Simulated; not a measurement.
Consider the formal exchange of groups at a Zn–C bond: `[F][Zn][CH]1CO1` + `CC(C)S` → `C[CH](S)[Zn][F]` + `CC1CO1`.

Calculated with an electronic-structure code (gas phase, PBE0-D4/def2-TZVP geometries, no zero-point term in ΔE). CCSD(T)/CBS is the MP2 limit (def2-TZVPP, def2-QZVPP) plus CCSD(T) − MP2 in def2-TZVPP, frozen cores. Scalar relativity is left out up to krypton. Each species was taken in one conformer, which may not be the lowest.

`[F][Zn][CH]1CO1`:

```xyz
8

F     3.492   -0.419    0.064
Zn    1.762   -0.357   -0.196
C    -0.137   -0.285   -0.477
C    -1.058    0.337    0.485
O    -0.708    1.012   -0.701
H    -0.583   -1.051   -1.112
H    -2.087   -0.012    0.531
H    -0.680    0.776    1.406
```

`CC(C)S`:

```xyz
12

C     0.864   -0.483    0.889
C    -0.244   -0.465   -0.149
C    -1.028    0.834   -0.133
S     0.380   -0.863   -1.814
H     1.402   -1.431    0.879
H     1.584    0.317    0.695
H     0.452   -0.325    1.890
H    -0.928   -1.298    0.046
H    -1.462    1.007    0.857
H    -0.374    1.680   -0.363
H    -1.833    0.820   -0.868
H     1.187    0.206   -1.930
```

`C[CH](S)[Zn][F]`:

```xyz
10

C    -1.034    0.831    0.247
C     0.337    0.175    0.152
S     1.005    0.568   -1.508
Zn    0.309   -1.750    0.328
F     0.320   -3.501    0.419
H    -1.733    0.433   -0.494
H    -1.471    0.674    1.235
H    -0.960    1.911    0.080
H     0.999    0.624    0.893
H     2.229    0.036   -1.353
```

`CC1CO1`:

Cartesian coordinates in Å:
```
C 0.072 -1.246 0.045
C -0.137 0.132 -0.499
C -0.071 1.319 0.346
O 0.998 0.985 -0.524
H 0.684 -1.212 0.948
H -0.887 -1.711 0.289
H 0.576 -1.878 -0.689
H -0.747 0.197 -1.399
H 0.140 1.201 1.407
H -0.629 2.212 0.076
```

| species | CCSD(T)/CBS(def2) energy (Eh) |
| --- | --- |
| `[F][Zn][CH]1CO1` | -2031.22662 |
| `CC(C)S` | -516.75483 |
| `C[CH](S)[Zn][F]` | -2355.09019 |
| `CC1CO1` | -192.89474 |

Q: Work out ΔE.

A: ΔE = (-2355.09019) + (-192.89474) − (-2031.22662) − (-516.75483) = -0.00348 Eh = -9.1 kJ/mol.

Largest T1 diagnostic among the species: 0.016.

In def2-TZVPP, CCSD(T) changes the Hartree–Fock value by +3.3 kJ/mol (the triples alone add +0.2 kJ/mol) and MP2 changes it by +3.0 kJ/mol.

Wall-clock times of runs on species here (8 to 12 atoms): PBE0-D4/def2-TZVPP single point (4 runs), 1.8 to 12 s each on 2 to 4 threads; PBE0-D4/def2-TZVP relaxation (4 runs), 10 to 32 s each on 2 to 4 threads, plus one NVIDIA H100 GPU for one of the runs; MP2/def2-QZVPP single point (2 runs), 14 to 37 s each on 2 to 4 threads; PBE0-D4/def2-TZVP vibrational analysis (3 runs), 89 s to 3.2 min each on 2 to 4 threads; CCSD(T)/def2-TZVPP single point (2 runs), 59 s to 2.3 min each on 2 to 4 threads. They ran on AMD EPYC 7R13 or Arm Neoverse V2 (where recorded). Some hosts and some GPUs were shared, and the program was a development build.
